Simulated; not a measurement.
Values are calculated unless marked as measured or tabulated.
Excited configurations of Cf: one electron is placed in a higher orbital outside [Rn] 5f10 7s1. The ground configuration is [Rn] 5f10 7s2. Level of theory: scalar-relativistic Kohn-Sham, PBE, spin-unpolarised, spherical densities, point nucleus (a radial shooting solver on a logarithmic mesh with Libxc functionals). Excitation = E - E(ground); binding = E(ion) - E, where the ion is the core of charge +1; n* = 1/sqrt(2 binding) in atomic units, and the quantum defect is n - n*.

outer orbital  excitation (eV)  binding (eV)     n*  quantum defect  eigenvalue (eV)
6d                       3.208         3.385  2.005           3.995           -0.817
6f                       5.670         0.924  3.838           2.162           -0.430
7p                       3.256         3.338  2.019           4.981           -1.656
7d                       5.163         1.431  3.084           3.916           -0.713
7f                       5.948         0.645  4.593           2.407           -0.367

The Delta-SCF ionisation energy is 6.593 eV (NIST Atomic Spectra Database: 6.282 eV, measured). Self-interaction in the functional shifts the binding energies and quantum defects, so they are the method's values and not measured ones. Spin polarisation and multiplet splitting are left out, so open shells lie too high by an amount that depends on their filling. Spin-orbit splitting is averaged out at the scalar-relativistic level.

Beside tabulated values, note that spin-unpolarised runs miss the spin-polarisation part of the exchange energy of open shells, and scalar-relativistic runs lack spin-orbit coupling.

Cost: 7 timed runs behind this took 0.26 to 0.37 s of wall time each (median 0.3 s), on one thread (processor not recorded).
